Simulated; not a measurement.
Basis sets compared for Ti(NEt2)F3 (C₄H₁₀F₃NTi). Charge 0, multiplicity 1. Geometry r2SCAN-D4/def2-SVP. The program on 4 threads of Arm Neoverse V2 on a shared host; times are rough, and most runs start from earlier orbitals.

```xyz
19

Ti   -1.173   -0.778   -1.736
N    -0.261   -0.041   -0.309
C    -0.146    1.362    0.060
C    -0.936    1.725    1.315
C     0.466   -1.032    0.480
C     1.959   -1.075    0.170
H    -0.506    1.966   -0.791
H     0.923    1.623    0.193
H    -2.007    1.513    1.174
H    -0.589    1.162    2.195
H    -0.822    2.797    1.540
H     0.288   -0.850    1.558
H     0.019   -2.026    0.281
H     2.116   -1.317   -0.893
H     2.446   -0.110    0.382
H     2.458   -1.844    0.780
F    -2.339   -1.940   -1.105
F     0.012   -1.684   -2.678
F    -1.907    0.548   -2.617
```

Binding counts from free atoms (Ti triplet, N quartet, C triplet, H doublet, F doublet) in the same basis, without a counterpoise term.

```tsv
level	functions	energy (Eh)	HOMO (eV)	LUMO (eV)	binding per atom (eV)	wall time
PBE-D4/def2-SVP	193	-1361.1982	-5.81	-2.84	4.48	3.8 s
PBE-D4/def2-TZVP	353	-1361.9133	-6.00	-3.03	–	6.5 s
revPBE-D4/def2-TZVP	353	-1362.4634	-5.92	-2.92	–	6.5 s
PBE0-D4/def2-SVP	193	-1361.2236	-7.25	-1.99	4.32	6 s
PBE0-D4/def2-TZVP	353	-1361.9333	-7.32	-2.01	4.28	14 s
```

Task: Estimate the rows for PBE-D4/def2-TZVPD, revPBE-D4/def2-TZVPD, PBE0-D4/def2-TZVPD.

Result: 
```csv
level,functions,energy (Eh),HOMO (eV),LUMO (eV),binding per atom (eV),wall time
PBE-D4/def2-TZVPD,443,-1361.9173,-6.00,-3.03,–,12 s
revPBE-D4/def2-TZVPD,443,-1362.4674,-5.92,-2.93,–,14 s
PBE0-D4/def2-TZVPD,443,-1361.9373,-7.30,-1.99,4.28,21 s
```
